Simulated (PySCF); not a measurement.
trisilylamine (H9NSi3), singlet, geometry from GFN2-xTB; B3LYP/6-31G* in PySCF.

A correct input:

PySCF was given this input:
```python
from pyscf import gto, scf, dft

mol = gto.Mole()
mol.atom = '''
    Si    0.288687    1.645832    0.481101
    N     0.023672    0.030801   -0.122984
    Si   -1.606491   -0.512603   -0.424247
    Si    1.310797   -1.142346   -0.020452
    H    -0.672540    2.526565   -0.179173
    H     0.096776    1.689352    1.935472
    H     1.659585    2.023139    0.143627
    H    -2.351055    0.614891   -0.981018
    H    -1.533964   -1.614022   -1.381967
    H    -2.235910   -0.967364    0.821121
    H     1.354843   -1.742484    1.318134
    H     1.049809   -2.171770   -1.024335
    H     2.564844   -0.446283   -0.300586
'''
mol.basis = '6-31g*'
mol.charge = 0
mol.spin = 0
mol.verbose = 4
mol.build()

mf = dft.RKS(mol)
mf.xc = 'b3lyp'
mf.kernel()
mf.analyze()
```

It converges to -928.68214 Eh.

Edit:
```diff
 mf = dft.RKS(mol)
-mf.xc = 'b3lyp'
+mf.xc = 'b3yp'
 mf.kernel()
```

Task: What does the program do after this edit?

Result: The functional is misspelt as b3yp. The program stops before any SCF cycle: `KeyError: "LibXCFunctional: name 'B3YP' not found."`.

Edit:
```diff
 mol.charge = 0
-mol.spin = 0
+mol.spin = 1
 mol.build()
```

Task: What happens when this is run?

Result: spin was given the multiplicity 2S+1, but PySCF reads 2S. The program stops before any SCF cycle: `RuntimeError: Electron number 58 and spin 1 are not consistent`.

Edit:
```diff
 mol.spin = 0
+mol.max_memory = 4
 mol.build()
```

Task: What happens when this is run?

Result: max_memory was typed in GB, but PySCF reads MB. The program accepts it and gives the same energy as the correct input, -928.68214 Eh, so here the slip does no harm.

Edit:
```diff
 mol.atom = '''
-    Si    0.288687    1.645832    0.481101
-    N     0.023672    0.030801   -0.122984
-    Si   -1.606491   -0.512603   -0.424247
-    Si    1.310797   -1.142346   -0.020452
-    H    -0.672540    2.526565   -0.179173
-    H     0.096776    1.689352    1.935472
-    H     1.659585    2.023139    0.143627
-    H    -2.351055    0.614891   -0.981018
-    H    -1.533964   -1.614022   -1.381967
-    H    -2.235910   -0.967364    0.821121
-    H     1.354843   -1.742484    1.318134
-    H     1.049809   -2.171770   -1.024335
-    H     2.564844   -0.446283   -0.300586
+Si    0.28868750    1.64583193    0.48110053
+N     0.02367157    0.03080070   -0.12298382
+Sl   -1.60649102   -0.51260279   -0.42424747
+Si    1.31079720   -1.14234554   -0.02045228
+H    -0.67254000    2.52656514   -0.17917269
+H     0.09677589    1.68935227    1.93547175
+H     1.65958549    2.02313901    0.14362745
+H    -2.35105454    0.61489084   -0.98101789
+H    -1.53396418   -1.61402151   -1.38196699
+H    -2.23591029   -0.96736359    0.82112143
+H     1.35484269   -1.74248435    1.31813396
+H     1.04980862   -2.17176969   -1.02433519
+H     2.56484375   -0.44628347   -0.30058594
 '''
```

Task: What does the program do after this edit?

Result: The element symbol of atom 3 was typed as Sl. The program stops before any SCF cycle: `RuntimeError: Unsupported atom symbol SL`.
